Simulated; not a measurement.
Spin polarisation of the 7p3 shell in neutral moscovium. Start: [Rn] 5f14 6d10 7s2 7p(up 1.5, down 1.5); electrons of 7p are moved from spin down to spin up, other shells keep equal spins. Calculated with a radial shooting solver on a logarithmic mesh with Libxc functionals: scalar-relativistic Kohn-Sham, PBE, spin-polarised, spherical densities, point nucleus.

| moment (Bohr magnetons) | E - E(0) (eV) | e(7p up) (eV) | e(7p down) (eV) | 7s down minus up (eV) | 6d down minus up (eV) | 6p down minus up (eV) |
|---|---|---|---|---|---|---|
| 0 | 0.000 | -4.209 | -4.209 | 0.000 | 0.000 | 0.000 |
| 0.75 | -0.077 | -4.399 | -3.986 | 0.266 | 0.084 | 0.016 |
| 1.5 | -0.309 | -4.556 | -3.733 | 0.535 | 0.170 | 0.033 |
| 2.25 | -0.693 | -4.679 | -3.457 | 0.805 | 0.257 | 0.050 |
| 3 | -1.231 | -4.770 | -3.055 | 1.076 | 0.347 | 0.067 |

At moment 3 the spin-polarisation energy is -1.231 eV and the 7p exchange splitting 1.716 eV, that is 0.572 eV per Bohr magneton; E = -I m^2/4 would give I = 0.547 eV.

Time and hardware: 5 timed runs behind this took 0.57 to 0.58 s of wall time each (median 0.57 s), on one thread (processor not recorded).
